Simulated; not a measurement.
Results of a calculation; reference values are marked as such.
All-electron atom: neutral moscovium in [Rn] 5f14 6d8 7s2 7p3 7d2 (a chosen configuration; the ground configuration is not known).

Level of theory: scalar-relativistic Kohn-Sham, PBEsol, spin-polarised, spherical densities, point nucleus; open shells are filled with parallel spins first (spin-orbit coupling, left out, can overturn this in heavy ions) (a radial shooting solver on a logarithmic mesh with Libxc functionals).

Energy parts (hartree):
| part | energy |
|---|---|
| total | -50644.2834 |
| kinetic | 70707.4025 |
| electron-nucleus | -138345.3808 |
| Hartree | 17703.8704 |
| exchange-correlation | -710.1756 |

Orbitals (lengths in bohr, moments of r in powers of bohr; r(max) is where P^2 peaks; r(90%) holds 90 % of the orbital's charge):
| orbital | occ. | eigenvalue (hartree) | <r> | r(90%) | r(max) | <1/r> |
|---|---|---|---|---|---|---|
| 1s up | 1 | -7686.017 | 0.009178 | 0.0177 | 0.004772 | 209.4 |
| 1s down | 1 | -7686.015 | 0.009178 | 0.0177 | 0.004772 | 209.4 |
| 2s up | 1 | -1588.500 | 0.03871 | 0.0616 | 0.03210 | 49.08 |
| 2s down | 1 | -1588.495 | 0.03871 | 0.0616 | 0.03210 | 49.08 |
| 2p up | 3 | -1154.618 | 0.04014 | 0.0662 | 0.03071 | 32.55 |
| 2p down | 3 | -1154.613 | 0.04014 | 0.0662 | 0.03071 | 32.55 |
| 3s up | 1 | -428.7243 | 0.1018 | 0.151 | 0.09383 | 17.16 |
| 3s down | 1 | -428.7213 | 0.1018 | 0.151 | 0.09384 | 17.16 |
| 3p up | 3 | -313.7804 | 0.1132 | 0.170 | 0.1042 | 12.76 |
| 3p down | 3 | -313.7775 | 0.1132 | 0.170 | 0.1042 | 12.76 |
| 3d up | 5 | -250.7720 | 0.1048 | 0.162 | 0.08666 | 11.41 |
| 3d down | 5 | -250.7680 | 0.1048 | 0.162 | 0.08666 | 11.41 |
| 4s up | 1 | -124.7185 | 0.2172 | 0.311 | 0.2086 | 7.432 |
| 4s down | 1 | -124.7136 | 0.2172 | 0.311 | 0.2086 | 7.432 |
| 4p up | 3 | -87.72075 | 0.2480 | 0.357 | 0.2377 | 5.819 |
| 4p down | 3 | -87.71624 | 0.2480 | 0.357 | 0.2377 | 5.819 |
| 4d up | 5 | -63.78732 | 0.2563 | 0.377 | 0.2408 | 5.187 |
| 4d down | 5 | -63.78218 | 0.2563 | 0.377 | 0.2408 | 5.187 |
| 4f up | 7 | -42.07115 | 0.2426 | 0.368 | 0.2023 | 4.817 |
| 4f down | 7 | -42.06621 | 0.2426 | 0.368 | 0.2023 | 4.817 |
| 5s up | 1 | -33.85198 | 0.4265 | 0.599 | 0.4145 | 3.519 |
| 5s down | 1 | -33.84178 | 0.4266 | 0.599 | 0.4145 | 3.519 |
| 5p up | 3 | -21.48022 | 0.5005 | 0.707 | 0.4819 | 2.797 |
| 5p down | 3 | -21.47092 | 0.5005 | 0.707 | 0.4819 | 2.797 |
| 5d up | 5 | -12.66671 | 0.5625 | 0.808 | 0.5291 | 2.393 |
| 5d down | 5 | -12.65675 | 0.5623 | 0.808 | 0.5291 | 2.394 |
| 5f up | 7 | -4.66956 | 0.6556 | 0.980 | 0.5770 | 1.973 |
| 5f down | 7 | -4.65436 | 0.6545 | 0.977 | 0.5769 | 1.976 |
| 6s up | 1 | -7.16150 | 0.8546 | 1.20 | 0.8115 | 1.625 |
| 6s down | 1 | -7.13112 | 0.8531 | 1.19 | 0.8106 | 1.629 |
| 6p up | 3 | -3.69928 | 1.070 | 1.51 | 0.9923 | 1.238 |
| 6p down | 3 | -3.64987 | 1.067 | 1.51 | 0.9905 | 1.242 |
| 6d up | 5 | -1.28406 | 1.414 | 2.06 | 1.236 | 0.9139 |
| 6d down | 3 | -1.21676 | 1.403 | 2.04 | 1.232 | 0.9209 |
| 7s up | 1 | -1.08620 | 1.919 | 2.72 | 1.740 | 0.6746 |
| 7s down | 1 | -1.00039 | 1.904 | 2.70 | 1.727 | 0.6814 |
| 7p up | 3 | -0.41439 | 2.714 | 3.93 | 2.376 | 0.4634 |
| 7p down | 0 | -0.31679 | 2.722 | 3.95 | 2.363 | 0.4628 |
| 7d up | 2 | -0.04943 | 5.386 | 8.32 | 4.196 | 0.2337 |

The highest occupied level is 7d up at -1.345 eV. The configuration is held as typed, so some empty levels lie below it. Spin moment in Bohr magnetons: 7.

The run behind this needed 0.55 s (wall time) on one thread (processor not recorded).
